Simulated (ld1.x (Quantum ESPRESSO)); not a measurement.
**Au (Z = 79): ultrasoft pseudisation with PBE, scalar-relativistic reference atom.**

* Element: gold (Au)
* Generator: ld1.x (Quantum ESPRESSO) 7.5
* Type: ultrasoft
* Functional: PBE
* Relativity: scalar-relativistic
* Frozen core: [Xe]
* Valence charge: 25
* Reference configuration: 4f14 5d10 6s0.5 6p0.5
* Partial waves: 6s (bound): rcut 1.90, rcutus 2.60 bohr; 6s channel at 3.3 Ry: rcut 1.90, rcutus 2.60 bohr; 6p (bound): rcut 2.70, rcutus 2.90 bohr; 6p channel at 3.7 Ry: rcut 2.70, rcutus 2.90 bohr; 5d (bound): rcut 1.65, rcutus 2.25 bohr; 5d channel at 0.6 Ry: rcut 1.65, rcutus 2.25 bohr; 4f (bound): rcut 0.70, rcutus 0.95 bohr; 4f channel at -5.2 Ry: rcut 0.70, rcutus 0.95 bohr
* Local potential: all-electron potential smoothed inside 1.50 bohr (lloc = -1)
* Core correction: none
* Augmentation charge: built from norm-conserving waves at rcut, not smoothed further

All-electron outer shells of the reference configuration (PBE, scalar-relativistic, ld1.x):

```json
{"shell": "5s", "level (eV)": "-109.54", "outermost node (bohr)": "0.48", "outermost maximum (bohr)": "0.84"}
{"shell": "4f", "level (eV)": "-82.28", "outermost node (bohr)": "–", "outermost maximum (bohr)": "0.37"}
{"shell": "5p", "level (eV)": "-60.97", "outermost node (bohr)": "0.52", "outermost maximum (bohr)": "0.96"}
{"shell": "5d", "level (eV)": "-8.02", "outermost node (bohr)": "0.56", "outermost maximum (bohr)": "1.21"}
{"shell": "6s", "level (eV)": "-6.63", "outermost node (bohr)": "1.11", "outermost maximum (bohr)": "2.29"}
{"shell": "6p", "level (eV)": "-1.37", "outermost node (bohr)": "1.32", "outermost maximum (bohr)": "3.51"}
```

(1) Does this generation succeed?

Answers

(1) No. ld1.x (Quantum ESPRESSO) 7.5 stopped with "compute_chi: chi too large beyond r_c": the function χ = (ε − T − V_loc)φ does not vanish beyond the cutoff radius.

Cost: a run of the calculation behind this lasted 0.25 s of wall time on one thread (processor not recorded).
